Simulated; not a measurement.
Zr3+, 37 electrons, occupied as [Ar] 3d10 4s2 4p5.75 4d1 4f0.25 (fractional occupations, a model configuration).

Calculated with a radial shooting solver on a logarithmic mesh with Libxc functionals: scalar-relativistic Kohn-Sham, LDA (Slater exchange, VWN5 correlation), spin-polarised, spherical densities, finite nucleus; open shells are filled with parallel spins first (spin-orbit coupling, left out, can overturn this in heavy ions); Fermi nuclear charge, rms radius 4.2694 fm.

Energy parts (hartree):
total: -3592.53173
kinetic: 3692.78122
electron-nucleus: -8613.71032
Hartree: 1437.46974
exchange-correlation: -109.07237

Orbitals (lengths in bohr, moments of r in powers of bohr):
| orbital | occ. | eigenvalue (hartree) | <1/r> |
|---|---|---|---|
| 1s up | 1 | -655.2196 | 41.20 |
| 1s down | 1 | -655.2183 | 41.20 |
| 2s up | 1 | -91.78249 | 9.237 |
| 2s down | 1 | -91.77764 | 9.238 |
| 2p up | 3 | -82.03696 | 9.008 |
| 2p down | 3 | -82.03265 | 9.008 |
| 3s up | 1 | -15.95466 | 3.136 |
| 3s down | 1 | -15.95007 | 3.136 |
| 3p up | 3 | -12.77998 | 2.980 |
| 3p down | 3 | -12.77495 | 2.980 |
| 3d up | 5 | -7.55171 | 2.741 |
| 3d down | 5 | -7.54539 | 2.741 |
| 4s up | 1 | -3.09226 | 1.133 |
| 4s down | 1 | -3.05922 | 1.136 |
| 4p up | 3 | -2.26706 | 1.003 |
| 4p down | 2.75 | -2.23146 | 1.006 |
| 4d up | 1 | -1.11692 | 0.7265 |
| 4d down | 0 | -1.07840 | 0.7268 |
| 4f up | 0.25 | -0.40547 | 0.2949 |
| 4f down | 0 | -0.38322 | 0.2801 |
| 5s up | 0 | -0.94703 | 0.4588 |
| 5s down | 0 | -0.91503 | 0.4538 |
| 5p up | 0 | -0.74322 | 0.3957 |
| 5p down | 0 | -0.71594 | 0.3888 |
| 5d up | 0 | -0.46974 | 0.2938 |
| 5d down | 0 | -0.45302 | 0.2856 |
| 5f up | 0 | -0.24123 | 0.1838 |
| 5f down | 0 | -0.23245 | 0.1786 |

The highest occupied level is 4f up at -11.034 eV. The configuration is held as typed, so some empty levels lie below it. Spin moment in Bohr magnetons: 1.5. The density falls to 0.001 e/bohr^3 at r = 3.41 bohr. The electron density at the nucleus is 7.575e+04 e/bohr^3 (large components only). The spin density at the nucleus is -0.8744 e/bohr^3 (1s -0.0836, 2s -0.1347, 3s 0.0197, 4s -0.6758). Summed over all electrons, <r^2> = 28.03 bohr^2, which gives a Langevin (diamagnetic) susceptibility term of -22.2 x 10^-6 cm^3/mol.

Timing: the run behind this took 0.22 s on one thread of Arm Neoverse V1. The host was shared with other jobs.
